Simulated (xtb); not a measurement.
xtb input (GFN2-xTB):

```bash
xtb mol.xyz --gfn 2 --ohess tight --chrg 0 --uhf 1
```
mol.xyz:
```
13

C     -1.72106411     0.33782206    -0.01506220
C     -0.38981874    -0.19353729    -0.50417270
C      0.64245060    -0.01570005     0.54890720
C      2.02465248    -0.49009280     0.07801179
Cl     2.68492931     0.59304332    -1.23631783
Cl    -0.64136382    -1.91790715    -0.94275186
H     -1.68652369     1.45374792     0.23124456
H     -2.56984991     0.24527939    -0.75975349
H     -2.09125196    -0.14107617     0.85295577
H     -0.15837725     0.31915776    -1.43837435
H      0.39581864    -0.63518519     1.43139250
H      0.69442394     1.02668519     0.83215209
H      2.74240062    -0.36060003     0.94132919
```

Output:

```
           -------------------------------------------------
          |                Calculation Setup                |
           -------------------------------------------------

           -------------------------------------------------
          |                 G F N 2 - x T B                 |
           -------------------------------------------------

        Reference                      10.1021/acs.jctc.8b01176
      * Hamiltonian:
        H0-scaling (s, p, d)           1.850000    2.230000    2.230000
        zeta-weighting                 0.500000
      * Dispersion:
        s8                             2.700000
        a1                             0.520000
        a2                             5.000000
        s9                             5.000000
      * Repulsion:
        kExp                           1.500000    1.000000
        rExp                           1.000000
      * Coulomb:
        alpha                          2.000000
        third order                    shell-resolved
        anisotropic                    true
        a3                             3.000000
        a5                             4.000000
        cn-shift                       1.200000
        cn-exp                         4.000000
        max-rad                        5.000000

          ...................................................
          :                      SETUP                      :
          :.................................................:
          :  # basis functions                  43          :
          :  # atomic orbitals                  41          :
          :  # shells                           21          :
          :  # electrons                        37          :
          :  max. iterations                   250          :
          :  Hamiltonian                  GFN2-xTB          :
          :  restarted?                      false          :
          :  GBSA solvation                  false          :
          :  PC potential                    false          :
          :  electronic temp.          300.0000000     K    :
          :  accuracy                    1.0000000          :
          :  -> integral cutoff          0.2500000E+02      :
          :  -> integral neglect         0.1000000E-07      :
          :  -> SCF convergence          0.1000000E-05 Eh   :
          :  -> wf. convergence          0.1000000E-03 e    :
          :  Broyden damping             0.4000000          :
          :  net charge                          0          :
          :  unpaired electrons                  1          :
          ...................................................

 iter      E             dE          RMSdq      gap      omega  full diag
   1    -21.2491547 -0.212492E+02  0.389E+00    4.94       0.0  T
   2    -21.2944344 -0.452797E-01  0.230E+00    5.37       1.0  T
   3    -21.2983302 -0.389585E-02  0.135E+00    5.14       1.0  T
   4    -21.3001240 -0.179376E-02  0.358E-01    5.30       1.0  T
   5    -21.3016821 -0.155810E-02  0.146E-01    5.24       1.0  T
   6    -21.3017470 -0.648922E-04  0.791E-02    5.26       1.0  T
[...]

 * 3 distinct bonds (by element types)

   Z      Z             #   av. dist./Å        max./Å        min./Å
   1 H    6 C           7     1.0879641     1.0936576     1.0748599
   6 C    6 C           2     1.4964377     1.5165457     1.4763297
   6 C   17 Cl          2     1.7439877     1.7931043     1.6948711

           -------------------------------------------------
          |               Frequency Printout                |
           -------------------------------------------------
 projected vibrational frequencies (cm⁻¹)
eigval :       -0.00    -0.00    -0.00     0.00     0.00     0.00
eigval :       39.52    72.81   183.47   214.32   283.87   322.73
eigval :      359.14   431.03   499.69   633.87   746.19   891.02
eigval :      938.58  1032.32  1080.55  1101.71  1105.72  1164.97
eigval :     1215.75  1249.82  1267.78  1296.80  1404.57  1436.99
eigval :     1476.32  1485.47  2944.25  2951.14  2981.56  3029.72
eigval :     3041.85  3045.59  3112.42
 reduced masses (amu)
   1: 23.82   2: 28.68   3: 27.80   4: 15.76   5: 21.86   6: 29.54   7: 27.89   8: 15.80
   9: 16.79  10:  2.14  11: 13.53  12: 11.75  13: 13.78  14:  7.03  15: 10.36  16: 15.65
  17: 15.77  18:  8.15  19:  5.25  20:  5.26  21:  6.31  22:  8.21  23:  6.58  24:  5.30
  25:  3.91  26:  3.09  27:  3.61  28:  3.79  29:  3.11  30:  2.20  31:  1.53  32:  1.57
  33:  1.77  34:  1.70  35:  1.77  36:  1.78  37:  1.96  38:  1.42  39:  1.82
 IR intensities (km·mol⁻¹)
   1:  0.15   2:  0.24   3:  0.81   4:  0.18   5:  0.13   6:  0.09   7:  1.07   8:  1.10
   9:  2.44  10:  0.11  11:  2.06  12:  4.59  13:  6.19  14: 24.92  15: 17.43  16:  5.94
  17:  3.02  18:  2.05  19:  1.82  20:  5.72  21: 12.10  22:  7.40  23:  6.55  24:  4.80
  25: 47.99  26: 15.28  27: 10.03  28:  6.98  29:  9.82  30:  7.43  31:  7.29  32:  4.41
Molecule has no symmetry elements
It seems to be the C1 point group
  33:  8.64  34: 11.95  35: 12.17  36: 21.34  37: 11.87  38:  9.46  39:  3.62
 Raman intensities (Ä⁴*amu⁻¹)
   1:  0.00   2:  0.00   3:  0.00   4:  0.00   5:  0.00   6:  0.00   7:  0.00   8:  0.00
   9:  0.00  10:  0.00  11:  0.00  12:  0.00  13:  0.00  14:  0.00  15:  0.00  16:  0.00
  17:  0.00  18:  0.00  19:  0.00  20:  0.00  21:  0.00  22:  0.00  23:  0.00  24:  0.00
  25:  0.00  26:  0.00  27:  0.00  28:  0.00  29:  0.00  30:  0.00  31:  0.00  32:  0.00
  33:  0.00  34:  0.00  35:  0.00  36:  0.00  37:  0.00  38:  0.00  39:  0.00
 output can be read by thermo (or use thermo option).
 writing <g98.out> molden fake output.
 recommended (thermochemical) frequency scaling factor: 1.0
           -------------------------------------------------
          |             Thermodynamic Functions             |
           -------------------------------------------------

c1  symmetry found (for desy threshold:  0.10E+00) used in thermo

          ...................................................
          :                      SETUP                      :
          :.................................................:
          :  # frequencies                          33      :
          :  # imaginary freq.                       0      :
          :  linear?                             false      :
          :  only rotor calc.                    false      :
          :  symmetry                               c1      :
          :  rotational number                       1      :
          :  scaling factor                  1.0000000      :
          :  rotor cutoff                   50.0000000 cm⁻¹ :
          :  imag. cutoff                  -20.0000000 cm⁻¹ :
          :.................................................:

    mode    ω/cm⁻¹     T·S(HO)/kcal·mol⁻¹    T·S(FR)/kcal·mol⁻¹   T·S(vib)
   ------------------------------------------------------------------------
       1     39.52    -1.57511 ( 28.08%)    -1.12587 ( 71.92%)    -1.25199
       2     72.81    -1.21522 ( 81.81%)    -0.94502 ( 18.19%)    -1.16607
       3    183.47    -0.68360 ( 99.45%)    -0.67135 (  0.55%)    -0.68354
       4    214.32    -0.59826 ( 99.70%)    -0.62532 (  0.30%)    -0.59834
       5    283.87    -0.45027 ( 99.90%)    -0.54208 (  0.10%)    -0.45036
   ------------------------------------------------------------------------

   temp. (K)  partition function   enthalpy   heat capacity  entropy
                                   cal/mol     cal/K/mol   cal/K/mol   J/K/mol
 298.15  VIB   153.                 3141.315     19.409     19.283
         ROT  0.410E+06              888.752      2.981     28.665
         INT  0.627E+08             4030.068     22.390     47.948
         TR   0.137E+28             1481.254      4.968     40.389
         TOT                        5511.3217    27.3580    88.3367   369.6006

       T/K    H(0)-H(T)+PV         H(T)/Eh          T*S/Eh         G(T)/Eh
   ------------------------------------------------------------------------
    298.15    0.878285E-02    0.106839E+00    0.419716E-01    0.648670E-01
   ------------------------------------------------------------------------

         :::::::::::::::::::::::::::::::::::::::::::::::::::::
         ::                  THERMODYNAMIC                  ::
         :::::::::::::::::::::::::::::::::::::::::::::::::::::
         :: total free energy         -21.104449345223 Eh   ::
         ::.................................................::
         :: total energy              -21.169316392621 Eh   ::
         :: zero point energy           0.098055800844 Eh   ::
         :: G(RRHO) w/o ZPVE           -0.033188753446 Eh   ::
         :: G(RRHO) contrib.            0.064867047398 Eh   ::
         :::::::::::::::::::::::::::::::::::::::::::::::::::::

optimized geometry written to: xtbopt.xyz

           -------------------------------------------------
          | TOTAL ENERGY              -21.169316392621 Eh   |
          | TOTAL ENTHALPY            -21.062477741565 Eh   |
          | TOTAL FREE ENERGY         -21.104449345223 Eh   |
Note: The following floating-point exceptions are signalling: IEEE_UNDERFLOW_FLAG IEEE_DENORMAL
normal termination of xtb
          | GRADIENT NORM               0.000246213215 Eh/α |
          | HOMO-LUMO GAP               4.505653972712 eV   |
           -------------------------------------------------

------------------------------------------------------------------------
------------------------------------------------------------------------
 total:
 SCF:
 ANC optimizer:
 analytical hessian:
```
